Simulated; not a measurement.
```yaml
crystal:
  periodic: [false, false, false]
  atoms:
    - {symbol: F, position_ang: [0.431841, -0.978397, 2.042291]}
    - {symbol: C, position_ang: [-0.275541, -1.063113, 0.915954]}
    - {symbol: F, position_ang: [-1.299533, -1.895327, 1.135853]}
    - {symbol: F, position_ang: [0.520405, -1.638368, -0.006785]}
    - {symbol: C, position_ang: [-0.772662, 0.286369, 0.436713]}
    - {symbol: O, position_ang: [0.285823, 1.128321, 0.143432]}
    - {symbol: Ga, position_ang: [1.120344, 1.104202, -1.452391]}
    - {symbol: H, position_ang: [-1.432292, 0.084656, -0.419433]}
    - {symbol: H, position_ang: [-1.382808, 0.708623, 1.242875]}
    - {symbol: H, position_ang: [2.452579, 1.899890, -1.448349]}
    - {symbol: H, position_ang: [0.351845, 0.363135, -2.590160]}
basis:
  gaussian: {orbitals: ANO-RCC-VTZP}
magnetization: {spin_polarized: true, initial_magnetization: 1}
hamiltonian: {xc: {name: PBE-QIDH}}
```

```sh
$ dft run in.yaml --threads 2 --pin off --events-out ev --progress --plain --max-ram 31744MiB --backend cuda --devices 0, --max-vram 18GiB
```

Shortened log:

```
Error: a molecule whose nuclei and cores have a total charge of 82 cannot have a net charge of 0 together with 1 unpaired electrons
```

Problem. What is wrong with this run?

Solution. The number of unpaired electrons doesn't fit the electron count. The input was rejected before any iteration.
